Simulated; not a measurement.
`F[SiH](F)[O][GeH3]` + `C[O][GeH]([SH])[Cl]` → `F[SiH](Cl)[O][GeH3]` + `C[O][GeH]([F])[SH]`  (redistribution)

Program: an electronic-structure code. Geometries: PBE0-D4/def2-TZVP. ΔE: electronic, gas phase. CCSD(T)/CBS is the MP2 limit (def2-TZVPP, def2-QZVPP) plus CCSD(T) − MP2 in def2-TZVPP, frozen cores. Functionals use def2-TZVPP. B3LYP here is the variant with VWN-RPA as its local correlation; programs differ in this. For Ge outer-core shells are correlated without core-valence functions, which leaves a few kJ/mol of doubt a bond. Scalar relativity is left out up to krypton. One conformer a species, not always the lowest.

```json
{"level": "PBE-D4", "ΔE (kJ/mol)": "55.5", "difference from CCSD(T)/CBS": "-7.7"}
{"level": "r2SCAN-D4", "ΔE (kJ/mol)": "59.1", "difference from CCSD(T)/CBS": "-4.1"}
{"level": "PBE0-D4", "ΔE (kJ/mol)": "59.7", "difference from CCSD(T)/CBS": "-3.5"}
{"level": "B3LYP-D4", "ΔE (kJ/mol)": "61.9", "difference from CCSD(T)/CBS": "-1.3"}
{"level": "ωB97X-V", "ΔE (kJ/mol)": "56.8", "difference from CCSD(T)/CBS": "-6.4"}
{"level": "ωB97M-V", "ΔE (kJ/mol)": "59.2", "difference from CCSD(T)/CBS": "-4.0"}
{"level": "B2PLYP", "ΔE (kJ/mol)": "62.0", "difference from CCSD(T)/CBS": "-1.2"}
{"level": "PBE", "ΔE (kJ/mol)": "55.1", "difference from CCSD(T)/CBS": "-8.1"}
{"level": "r2SCAN", "ΔE (kJ/mol)": "58.9", "difference from CCSD(T)/CBS": "-4.3"}
{"level": "PBE0", "ΔE (kJ/mol)": "59.3", "difference from CCSD(T)/CBS": "-3.9"}
{"level": "B3LYP", "ΔE (kJ/mol)": "61.3", "difference from CCSD(T)/CBS": "-1.9"}
{"level": "HF/def2-TZVPP", "ΔE (kJ/mol)": "67.5", "difference from CCSD(T)/CBS": "4.3"}
{"level": "MP2/def2-TZVPP", "ΔE (kJ/mol)": "64.2", "difference from CCSD(T)/CBS": "1.0"}
{"level": "SCS-MP2/def2-TZVPP", "ΔE (kJ/mol)": "63.4", "difference from CCSD(T)/CBS": "0.2"}
{"level": "CCSD/def2-TZVPP", "ΔE (kJ/mol)": "64.6", "difference from CCSD(T)/CBS": "1.4"}
{"level": "CCSD(T)/def2-TZVPP", "ΔE (kJ/mol)": "63.4", "difference from CCSD(T)/CBS": "0.2"}
{"level": "HF/def2-QZVPP", "ΔE (kJ/mol)": "67.6", "difference from CCSD(T)/CBS": "4.4"}
{"level": "MP2/def2-QZVPP", "ΔE (kJ/mol)": "64.1", "difference from CCSD(T)/CBS": "0.9"}
{"level": "SCS-MP2/def2-QZVPP", "ΔE (kJ/mol)": "63.1", "difference from CCSD(T)/CBS": "-0.1"}
{"level": "HF/CBS(def2)", "ΔE (kJ/mol)": "67.6", "difference from CCSD(T)/CBS": "4.4"}
{"level": "MP2/CBS(def2)", "ΔE (kJ/mol)": "63.9", "difference from CCSD(T)/CBS": "0.7"}
{"level": "CCSD/CBS(def2)", "ΔE (kJ/mol)": "64.3", "difference from CCSD(T)/CBS": "1.1"}
{"level": "CCSD(T)/CBS", "ΔE (kJ/mol)": "63.2", "difference from CCSD(T)/CBS": "0"}
```

Largest T1 diagnostic among the species: 0.012.

In def2-TZVPP, CCSD(T) changes the Hartree–Fock value by −4.1 kJ/mol (the triples alone add −1.1 kJ/mol) and MP2 changes it by −3.3 kJ/mol. From PBE to PBE0 (25 % exact exchange), in def2-TZVPP and without D4, ΔE moves by +4.2 kJ/mol.

CCSD(T)/CBS has its own doubt, a few kJ/mol and more with outer-core shells, so smaller differences from it don't rank the levels.

Wall times of runs on species here (9 to 10 atoms): PBE-D4/def2-TZVPP single point (4 runs), 2.4 to 4.6 s each on 2 to 4 threads; r2SCAN-D4/def2-TZVPP single point (4 runs), 5.5 to 8.5 s each on 2 to 4 threads; B97M-V/def2-TZVPP single point (2 runs), 9 to 15 s each on 4 threads; wB97M-V/def2-TZVPP single point (4 runs), 13 to 21 s each on 2 to 4 threads; PBE0-D4/def2-TZVP relaxation (4 runs), 32 s to 1.8 min each on 2 to 4 threads, plus one NVIDIA H100 GPU for 2 of the runs; PBE0-D4/def2-TZVP vibrational analysis (2 runs), 2.3 to 3.6 min each on 4 threads. They ran on various AMD EPYC and Arm Neoverse processors. The hosts and some GPUs were shared, and the program was a development build.
